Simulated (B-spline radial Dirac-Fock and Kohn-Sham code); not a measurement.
## Core-level shifts of seaborgium with charge state

Model: Dirac-Fock ΔSCF + Breit + QED. Program: a B-spline atomic structure program. Each ion is free and in its tabulated ground configuration. Correlation energy is missing from these numbers.

Reference: Sg⁹⁴⁺, [Ne] 3s2, with K 175460.3 eV. Shifts from it, in eV (a dash: the subshell is empty, belongs to an open shell averaged over j, or its hole state is left out as unreliable):

| ion | configuration | K |
| --- | --- | --- |
| Sg⁹⁵⁺ | [Ne] 3s1 | – |
| Sg⁹⁶⁺ | [He] 2s2 2p6 | +698.9 |
| Sg⁹⁷⁺ | [He] 2s2 2p5 | +1517.7 |
| Sg⁹⁸⁺ | [He] 2s2 2p4 | +2343.4 |
| Sg⁹⁹⁺ | [He] 2s2 2p3 | +3176.1 |
| Sg¹⁰⁰⁺ | [He] 2s2 2p2 | +4015.8 |
| Sg¹⁰¹⁺ | [He] 2s2 2p1 | +4862.6 |
| Sg¹⁰²⁺ | [He] 2s2 | +5716.3 |
| Sg¹⁰⁴⁺ | 1s2 | ? |
| Sg¹⁰⁵⁺ | 1s1 | +10369.2 |

Q: Give the missing shifts for Sg¹⁰⁴⁺.

A: K +7376.8 (eV).

Values without a named source are computed, but for edge energies of neutral atoms, which are taken from tables.
